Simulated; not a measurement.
All-electron atom: Ac4+ in [Hg] 6p5. Calculated with a radial shooting solver on a logarithmic mesh with Libxc functionals: scalar-relativistic Kohn-Sham, PBE, spin-polarised, spherical densities, finite nucleus; open shells are filled with parallel spins first (spin-orbit coupling, left out, can overturn this in heavy ions); Fermi nuclear charge, rms radius 5.6697 fm.

Local quantities along the radius. ELF = 1/(1 + alpha^2) is the electron localisation function; alpha = (tau - tau_W)/tau_unif compares the Pauli kinetic energy density with that of the uniform gas (summed over spins); r v_xc is r times the local exchange-correlation potential of spin up (hartree bohr); 4 pi r^2 rho is in e/bohr. tau is taken from the large components.

| r (bohr) | ELF | alpha | r v_xc | 4 pi r^2 rho |
|---|---|---|---|---|
| 0.001576 | 0.999 | 0.02673 | -0.2007 | 33.49 |
| 0.001835 | 0.999 | 0.02940 | -0.2178 | 40.28 |
| 0.002119 | 0.999 | 0.03258 | -0.2358 | 47.64 |
| 0.002448 | 0.999 | 0.03660 | -0.2557 | 55.89 |
| 0.002849 | 0.998 | 0.04211 | -0.2784 | 65.48 |
| 0.003291 | 0.998 | 0.04897 | -0.3016 | 75.26 |
| 0.003831 | 0.997 | 0.05869 | -0.3274 | 86.01 |
| 0.004424 | 0.995 | 0.07128 | -0.3528 | 96.20 |
| 0.00511 | 0.992 | 0.08876 | -0.3787 | 105.9 |
| 0.005948 | 0.987 | 0.1153 | -0.4058 | 114.9 |
| 0.00687 | 0.977 | 0.1522 | -0.4305 | 121.6 |
| 0.007934 | 0.959 | 0.2071 | -0.4535 | 125.8 |
| 0.009236 | 0.919 | 0.2959 | -0.4750 | 127.3 |
| 0.01067 | 0.847 | 0.4248 | -0.4922 | 125.7 |
| 0.01232 | 0.726 | 0.6147 | -0.5062 | 121.9 |
| 0.01434 | 0.559 | 0.8881 | -0.5181 | 116.8 |
| 0.01656 | 0.419 | 1.177 | -0.5279 | 113.0 |
| 0.01913 | 0.344 | 1.381 | -0.5411 | 112.4 |
| 0.02227 | 0.347 | 1.373 | -0.5716 | 117.3 |
| 0.02572 | 0.424 | 1.166 | -0.6266 | 127.8 |
| 0.0297 | 0.549 | 0.9064 | -0.6992 | 142.7 |
| 0.03457 | 0.672 | 0.6989 | -0.7769 | 159.3 |
| 0.03993 | 0.735 | 0.6000 | -0.8384 | 170.4 |
| 0.04611 | 0.735 | 0.6002 | -0.8804 | 172.8 |
| 0.05368 | 0.656 | 0.7247 | -0.9003 | 164.5 |
| 0.062 | 0.510 | 0.9804 | -0.8997 | 150.6 |
| 0.07218 | 0.374 | 1.293 | -0.8966 | 138.6 |
| 0.08336 | 0.360 | 1.333 | -0.9325 | 137.6 |
| 0.09627 | 0.470 | 1.061 | -1.034 | 147.9 |
| 0.1121 | 0.630 | 0.7666 | -1.155 | 161.8 |
| 0.1294 | 0.706 | 0.6450 | -1.228 | 164.5 |
| 0.1495 | 0.667 | 0.7058 | -1.238 | 149.7 |
| 0.174 | 0.482 | 1.036 | -1.185 | 122.3 |
| 0.201 | 0.314 | 1.480 | -1.126 | 102.2 |
| 0.2321 | 0.342 | 1.386 | -1.189 | 99.69 |
| 0.2702 | 0.551 | 0.9033 | -1.361 | 110.7 |
| 0.312 | 0.695 | 0.6621 | -1.482 | 116.8 |
| 0.3604 | 0.709 | 0.6400 | -1.505 | 106.2 |
| 0.4195 | 0.593 | 0.8289 | -1.420 | 80.50 |
| 0.4845 | 0.399 | 1.228 | -1.289 | 56.31 |
| 0.5595 | 0.316 | 1.471 | -1.206 | 41.98 |
| 0.6514 | 0.451 | 1.104 | -1.265 | 36.44 |
| 0.7523 | 0.626 | 0.7735 | -1.330 | 33.29 |
| 0.8688 | 0.653 | 0.7297 | -1.319 | 27.79 |
| 1.011 | 0.536 | 0.9304 | -1.232 | 20.24 |
| 1.168 | 0.397 | 1.233 | -1.135 | 14.17 |
| 1.36 | 0.377 | 1.287 | -1.091 | 10.17 |
| 1.57 | 0.509 | 0.9823 | -1.109 | 7.900 |
| 1.814 | 0.670 | 0.7014 | -1.101 | 5.966 |
| 2.111 | 0.733 | 0.6029 | -1.007 | 3.870 |
| 2.438 | 0.675 | 0.6932 | -0.8320 | 2.121 |
| 2.816 | 0.490 | 1.019 | -0.6585 | 0.9351 |
| 3.278 | 0.214 | 1.915 | -0.5682 | 0.3031 |
| 3.786 | 0.052 | 4.279 | -0.4666 | 0.07821 |
| 4.373 | 0.007 | 11.93 | -0.3088 | 0.01455 |
| 5.09 | 0.000 | 46.10 | -0.1615 | 0.001641 |
| 5.879 | 0.000 | 221.8 | -0.07369 | 0.0001341 |

On this mesh the ELF has minima near r = 0.019, 0.083, 0.20, 0.56, 1.4 bohr, which separate the shells, and maxima near 0.040 (0.74), 0.13 (0.71), 0.36 (0.71), 0.87 (0.65), 2.1 (0.73).

Time and hardware: the run behind this took 0.4 s on one thread (processor not recorded).
